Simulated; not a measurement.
Q: Charge is removed step by step from the 4p down level of Bi44+, starting from [Ar] 3d10 4s2 4p(up 3, down 3) 4d3. Method: scalar-relativistic Kohn-Sham, r2SCAN, spin-polarised, spherical densities, finite nucleus; open shells are filled with parallel spins first (spin-orbit coupling, left out, can overturn this in heavy ions); meta-GGA in the generalised Kohn-Sham scheme; Fermi nuclear charge, rms radius 5.5211 fm; computed with a radial shooting solver on a logarithmic mesh with Libxc functionals. At the starting occupation the eigenvalue is -2464.7 eV. Estimate the energy to remove one whole electron from this level, the eigenvalue at the end, and how far E(n) bends from a straight line.

A: Delta-SCF 2493.2 eV; final eigenvalue -2524.9 eV; the deviation from the straight line is -7.534 eV at 0.5 electron removed, the largest on the grid computed. Slater's transition state (half an electron removed) gives 2494.9 eV. Integrating minus the eigenvalue over the occupation (Janak's theorem) gives 2494.9 eV. In this scalar-relativistic scheme the density is built from large components alone, so the theorem holds only approximately. The mean slope of the eigenvalue, de/dn, is 60.2 eV per electron.

Time and hardware: 11 timed runs behind this took 0.14 to 0.16 s of wall time each (median 0.14 s), on one thread (processor not recorded).
